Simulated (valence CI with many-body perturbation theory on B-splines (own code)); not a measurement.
Ds77+: electric-dipole lines

Level of theory: valence CI with perturbative core correlation (CI+MBPT): five valence electrons over a frozen Dirac-Fock core [Ar] 3d10, a basis of 9 s, 9 p, 8 d, 6 f, 3 g, 1 h functions for each j, with the one-electron correlation potential Σ1, the two-electron term Σ2, the three-electron term Σ3, Breit, model QED; selected CI, second order for the rest (own B-spline code, finite nucleus).

No measured spectrum was set against this ion. As an estimate, large intervals hold to a few tenths of a per cent, small ones and those within an open d or f shell to about a per cent. Among the levels kept, up to 600 cm⁻¹ of a level comes from second order outside the variational space, and about a tenth of that is noise between levels of different J, which matters for small intervals.

Lines 51 to 100 of 243 in falling wavelength, among levels below 13324 × 10³ cm⁻¹, chosen from the strongest by gf and those to the six lowest levels. Wavelengths and rates use the calculated energies. Electric multipoles are in the length gauge, E1 and E2 with the static RPA response of the core. Weak lines are less certain than strong ones. Lines between different terms over intervals too small for the method are left out, as are lines whose strength nearly cancels. Where a level lies close to another of its J and parity, the split of strength between their lines is uncertain. The highest levels of a list are the least certain.

Levels are named by their leading jj configuration (3d3/2^4 stands for four electrons in 3d with j = 3/2), which in mixed levels can hold well under half, so a name can repeat and another be missing. Letters in brackets count levels of one name in rising energy.

```tsv
λ vac (Å)	Upper	Lower	A (s⁻¹)	S (a.u.)
47.61	(4s 4p1/2^2 4d3/2^2) J=3/2	(4s 4p1/2^2 4p3/2 4d3/2) J=5/2 [b]	6.87e+10	1.46e-02
47.37	(4s^2 4p1/2 4d3/2^2) J=5/2	(4s^2 4p1/2 4p3/2 4d3/2) J=5/2 [b]	2.25e+10	7.07e-03
44.67	(4s 4p1/2^2 4d3/2^2) J=5/2	(4s 4p1/2^2 4p3/2 4d3/2) J=3/2 [b]	5.58e+10	1.47e-02
44.62	(4s^2 4p1/2 4d3/2 4d5/2) J=3/2 [a]	(4s^2 4p1/2 4p3/2 4d5/2) J=5/2 [b]	2.35e+10	4.12e-03
44.42	(4s 4p1/2^2 4p3/2^2) J=5/2	(4s^2 4p1/2^2 4f5/2) J=5/2	3.90e+08	1.01e-04
44.40	(4s^2 4p1/2 4p3/2 4d3/2) J=5/2 [a]	(4s^2 4p1/2 4p3/2^2) J=5/2	4.52e+10	1.17e-02
44.10	(4s^2 4p1/2 4p3/2 4d3/2) J=3/2 [a]	(4s^2 4p1/2 4p3/2^2) J=5/2	4.56e+10	7.72e-03
43.63	(4s^2 4p1/2 4d3/2 4d5/2) J=7/2 [a]	(4s^2 4p1/2 4p3/2 4d5/2) J=5/2 [a]	2.10e+10	6.89e-03
43.54	(4s 4p1/2^2 4p3/2 4d3/2) J=3/2 [b]	(4s 4p1/2^2 4p3/2^2) J=3/2	6.42e+10	1.05e-02
43.31	(4s 4p1/2^2 4p3/2 4d3/2) J=3/2 [b]	(4s 4p1/2^2 4p3/2^2) J=1/2	2.51e+10	4.02e-03
43.14	(4s 4p1/2^2 4p3/2 4d3/2) J=5/2 [a]	(4s 4p1/2^2 4p3/2^2) J=5/2	3.61e+10	8.58e-03
43.03	(4s^2 4p1/2 4p3/2 4d3/2) J=5/2 [a]	(4s^2 4p1/2 4p3/2^2) J=3/2	1.40e+08	3.30e-05
43.02	(4s 4p1/2^2 4p3/2 4d3/2) J=3/2 [a]	(4s 4p1/2^2 4p3/2^2) J=5/2	7.72e+10	1.21e-02
42.93	(4s^2 4p1/2 4p3/2 4d3/2) J=7/2	(4s^2 4p1/2 4p3/2^2) J=5/2	1.53e+10	4.79e-03
42.91	(4s^2 4p1/2 4d3/2^2) J=1/2	(4s^2 4p1/2 4p3/2 4d3/2) J=1/2 [b]	5.24e+10	4.08e-03
42.74	(4s^2 4p1/2 4p3/2 4d3/2) J=3/2 [a]	(4s^2 4p1/2 4p3/2^2) J=3/2	2.63e+10	4.06e-03
42.73	(4s^2 4p1/2 4p3/2 4d3/2) J=1/2 [a]	(4s^2 4p1/2 4p3/2^2) J=3/2	3.12e+10	2.40e-03
42.70	(4s^2 4p1/2 4d3/2 4d5/2) J=7/2 [a]	(4s^2 4p1/2 4p3/2 4d5/2) J=9/2	2.08e+10	6.39e-03
42.65	(4s^2 4p1/2^2 4d3/2) J=3/2	(4s^2 4p1/2^2 4p3/2) J=3/2	7.44e+10	1.14e-02
42.44	(4s^2 4p1/2 4p3/2 4f5/2) J=7/2 [a]	(4s^2 4p1/2 4p3/2 4d5/2) J=7/2 [b]	2.36e+10	7.14e-03
42.38	(4s 4p1/2^2 4d3/2^2) J=3/2	(4s 4p1/2^2 4p3/2 4d3/2) J=3/2 [a]	6.25e+10	9.38e-03
42.25	(4s 4p1/2^2 4d3/2^2) J=5/2	(4s 4p1/2^2 4p3/2 4d3/2) J=7/2	4.84e+10	1.08e-02
42.21	(4s 4p1/2^2 4p3/2 4d3/2) J=1/2 [b]	(4s 4p1/2^2 4p3/2^2) J=3/2	5.84e+10	4.34e-03
42.18	(4s^2 4p1/2 4d3/2 4d5/2) J=9/2	(4s^2 4p1/2 4p3/2 4d5/2) J=9/2	7.53e+10	2.79e-02
41.93	(4s^2 4p1/2 4d3/2^2) J=5/2	(4s^2 4p1/2 4p3/2 4d3/2) J=3/2 [a]	3.15e+10	6.88e-03
41.72	(4s 4p1/2^2 4p3/2 4d3/2) J=7/2	(4s 4p1/2^2 4p3/2^2) J=5/2	2.22e+10	6.38e-03
41.66	(4s^2 4p1/2 4d3/2^2) J=5/2	(4s^2 4p1/2 4p3/2 4d3/2) J=5/2 [a]	4.39e+10	9.40e-03
41.61	(4s^2 4p1/2 4d3/2^2) J=3/2	(4s^2 4p1/2 4p3/2 4d3/2) J=3/2 [b]	2.75e+10	3.90e-03
41.27	(4s^2 4p1/2 4d3/2 4d5/2) J=7/2 [a]	(4s^2 4p1/2 4p3/2 4d5/2) J=7/2 [a]	1.46e+10	4.05e-03
40.99	(4s^2 4p1/2 4d3/2^2) J=3/2	(4s^2 4p1/2 4p3/2 4d3/2) J=5/2 [b]	3.91e+10	5.32e-03
40.89	(4s 4p1/2^2 4d3/2^2) J=5/2	(4s 4p1/2^2 4p3/2 4d3/2) J=5/2 [a]	5.61e+10	1.14e-02
40.61	(4s^2 4p1/2 4p3/2 4d3/2) J=5/2 [a]	(4s^2 4p1/2^2 4f7/2) J=7/2	4.45e+06	8.82e-07
40.34	(4s 4p1/2^2 4p3/2^2) J=3/2	(4s^2 4p1/2^2 4f5/2) J=5/2	7.12e+08	9.23e-05
40.01	(4s^2 4p1/2^2 4f5/2) J=5/2	(4s^2 4p1/2^2 4d5/2) J=5/2	2.71e+10	5.14e-03
39.38	(4s^2 4p1/2 4p3/2 4d3/2) J=7/2	(4s^2 4p1/2^2 4f7/2) J=7/2	3.46e+07	8.35e-06
38.27	(4s^2 4p1/2 4p3/2 4d3/2) J=5/2 [b]	(4s^2 4p1/2 4p3/2^2) J=3/2	1.19e+10	1.98e-03
37.75	(4s^2 4p1/2 4p3/2 4d3/2) J=3/2 [b]	(4s^2 4p1/2 4p3/2^2) J=3/2	3.70e+09	3.93e-04
37.69	(4s^2 4p1/2 4p3/2 4f5/2) J=7/2 [b]	(4s^2 4p1/2 4p3/2 4d5/2) J=7/2 [a]	3.73e+10	7.88e-03
37.61	(4s^2 4p1/2 4p3/2 4d3/2) J=1/2 [b]	(4s^2 4p1/2 4p3/2^2) J=3/2	5.94e+10	3.12e-03
36.34	(4s^2 4p1/2 4p3/2 4d3/2) J=5/2 [b]	(4s^2 4p1/2^2 4f7/2) J=7/2	2.44e+06	3.46e-07
34.46	(4s^2 4p1/2 4p3/2 4d3/2) J=5/2 [a]	(4s^2 4p1/2^2 4f5/2) J=5/2	1.59e+08	1.93e-05
34.27	(4s^2 4p1/2 4p3/2 4d3/2) J=3/2 [a]	(4s^2 4p1/2^2 4f5/2) J=5/2	5.48e+08	4.35e-05
34.02	(4s^2 4p1/2^2 4f7/2) J=7/2	(4s^2 4p1/2^2 4d5/2) J=5/2	7.03e+11	1.09e-01
33.57	(4s^2 4p1/2 4p3/2 4d3/2) J=7/2	(4s^2 4p1/2^2 4f5/2) J=5/2	4.30e+08	6.43e-05
32.49	(4s^2 4p1/2 4p3/2^2) J=3/2	(4s^2 4p1/2^2 4d5/2) J=5/2	7.87e+06	5.33e-07
31.75	(4s^2 4p1/2 4p3/2^2) J=5/2	(4s^2 4p1/2^2 4d5/2) J=5/2	8.68e+08	8.23e-05
31.33	(4s^2 4p1/2 4p3/2 4d3/2) J=5/2 [b]	(4s^2 4p1/2^2 4f5/2) J=5/2	6.15e+06	5.60e-07
30.98	(4s^2 4p1/2 4p3/2 4d3/2) J=3/2 [b]	(4s^2 4p1/2^2 4f5/2) J=5/2	4.16e+08	2.44e-05
28.19	(4s 4p1/2^2 4p3/2 4d5/2) J=3/2 [a]	(4s 4p1/2^2 4p3/2^2) J=3/2	7.87e+11	3.48e-02
28.10	(4s 4p1/2^2 4p3/2 4d5/2) J=3/2 [a]	(4s 4p1/2^2 4p3/2^2) J=1/2	1.90e+11	8.31e-03
```

The calculation behind this needed 4.2 min on one thread of Arm Neoverse V1. The host was shared with other jobs, which can slow a run.
